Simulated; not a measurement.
# Ge29H36 with surface Ge-H replaced by Ge-Cl: computed trends

7 gas-phase species were relaxed and their properties computed with PBE-D3(BJ)/def2-SVP. The same level gave the geometry.

Orbital energies are measured against the vacuum level. The ionisation energy is E(N − 1) − E(N) at the parent's geometry.

A: Ge29H36 nanodot (65 atoms, charge 0, multiplicity 1)
B: Ge29H35(Cl)1 nanodot, groups spread as far apart as possible (65 atoms, charge 0, multiplicity 1)
C: Ge29H34(Cl)2 nanodot, groups spread as far apart as possible (65 atoms, charge 0, multiplicity 1)
D: Ge29H32(Cl)4 nanodot, groups spread as far apart as possible (65 atoms, charge 0, multiplicity 1)
E: Ge29H30(Cl)6 nanodot, groups spread as far apart as possible (65 atoms, charge 0, multiplicity 1)
F: Ge29H27(Cl)9 nanodot, groups spread as far apart as possible (65 atoms, charge 0, multiplicity 1)
G: Ge29H24(Cl)12 nanodot, groups spread as far apart as possible (65 atoms, charge 0, multiplicity 1)

```
species  HOMO (eV)  LUMO (eV)  HOMO–LUMO gap (eV)  vertical ionisation energy (Delta-SCF) (eV)  dipole moment (D)
-------  ---------  ---------  ------------------  -------------------------------------------  -----------------
A            -5.91      -2.03                3.88                                         7.20               0.00
B            -5.92      -2.35                3.57                                         7.24               1.97
C            -5.93      -2.53                3.40                                         7.26               1.54
D            -6.05      -2.72                3.33                                         7.32               0.00
E            -6.12      -2.99                3.13                                         7.37               2.31
F            -6.11      -3.35                2.76                                            –               3.52
G            -6.26      -3.69                2.57                                            –               0.00
```

The HOMO runs from -6.26 eV (G) to -5.91 eV (A), a spread of 0.35 eV. The LUMO runs from -3.69 eV (G) to -2.03 eV (A), a spread of 1.66 eV. The HOMO–LUMO gap runs from 2.57 eV (G) to 3.88 eV (A), a spread of 1.31 eV. The vertical ionisation energy (Delta-SCF) runs from 7.20 eV (A) to 7.37 eV (E), a spread of 0.17 eV. The dipole moment runs from 0.00 D (D) to 3.52 D (F), a spread of 3.52 D. The vertical ionisation energy (Delta-SCF) plus ε(HOMO) averages 1.29 eV, a measure of how far orbital energies of this functional are from removal energies.

Derived quantity: redistribution energy (mixed species minus the weighted end members), in kcal/mol. Level 1: PBE-D3(BJ)/def2-SVP.

| case | level 1 |
|---|---|
| 6 of 12 monohydride sites: Ge29H30(Cl)6 nanodot, groups spread as far apart as possible | -4.8 |
| 4 of 12 monohydride sites: Ge29H32(Cl)4 nanodot, groups spread as far apart as possible | -4.7 |
| 9 of 12 monohydride sites: Ge29H27(Cl)9 nanodot, groups spread as far apart as possible | -3.5 |
| 2 of 12 monohydride sites: Ge29H34(Cl)2 nanodot, groups spread as far apart as possible | -2.3 |
| 1 of 12 monohydride sites: Ge29H35(Cl)1 nanodot, groups spread as far apart as possible | -1.2 |

At level 1 the values run from -4.8 to -1.2 kcal/mol.

Limits: lone species in the gas phase, one start for each with no search for lower structures at the DFT level, no frequency check at the DFT level, no zero-point, thermal or spin–orbit terms unless named.

Codes: unnamed code.
